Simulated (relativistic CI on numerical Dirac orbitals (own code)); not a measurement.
What each ingredient does to the levels of Sg XLV

Base calculation: Dirac-Coulomb-Breit CI, separate exchange-only KLI orbitals for each configuration, model QED, unscaled Slater integrals.

CI space (outside the closed core [Kr] 4d10): 4f14 5s2, 4f14 5s 5p, 4f14 5s 5d, 4f14 5s 5f, 4f14 5s 5g, 4f14 5p 5d, 4f13 5s2 5p, 4f14 5p2, 4f13 5p3, 4f14 5d2, 4f13 5p 5d2, 4f14 5f2, 4f13 5p 5f2, 4f14 5p 5f, 4f13 5p2 5f. Double excitations out of closed p, d and f shells are left out; levels of such configurations are missing from the list, as are those of other unlisted configurations, and high levels can miss mixing partners.

The lowest level and the first level of each name with at least 55 % of one term (blank where a level has no safe partner in the second run):

| Level | Base (eV) | Shift (eV) |
| --- | --- | --- |
| 4f14 5s2 1S_0 | 0.000 | 0.000 |
| 4f14 5s 5p 3P°_0 | 88.858 | +0.271 |
| 4f14 5s 5p 3P°_1 | 95.970 | +0.272 |
| 4f14 5p2 3P_0 | 200.621 | +0.511 |
| 4f14 5s 5p 3P°_2 | 279.899 | +0.272 |
| 4f14 5s 5p 1P°_1 | 293.125 | +0.272 |
| 4f14 5p2 3P_1 | 384.886 | +0.513 |
| 4f14 5p2 1D_2 | 386.329 | +0.514 |
| 4f13 5s2 5p 3D_3 | 410.290 | +1.354 |
| 4f14 5s 5d 3D_1 | 436.046 | +0.531 |
| 4f13 5s2 5p 3G_3 | 437.395 | +1.354 |
| 4f14 5s 5d 3D_3 | 469.686 | +0.532 |
| 4f14 5s 5d 1D_2 | 475.911 | +0.532 |
| 4f14 5p 5d 3F°_2 | 530.380 | +0.739 |

At this charge energies of transitions that change n are usually good to better than 1 %, and those within a shell (Δn = 0) to a few per cent.

(1) One thing was changed in a second run, which moved the levels as shown. Which?
A. configuration mixing switched off
B. Breit term removed
C. QED terms removed
D. P86 correlation estimate
E. one mean potential for all configurations

Results:

(1) D. P86 correlation estimate. A correlation estimate moves all levels of a configuration together before mixing; mixed levels move by a weighted share.

LS names give the leading component of a level, which can be under half, so a name can repeat, a term be missing and a line seem to break the LS rules.

Time and hardware: two timed runs behind this took 2.9 s of wall time each, on one thread of Arm Neoverse N1. The hosts were shared with other jobs, which can slow a run.
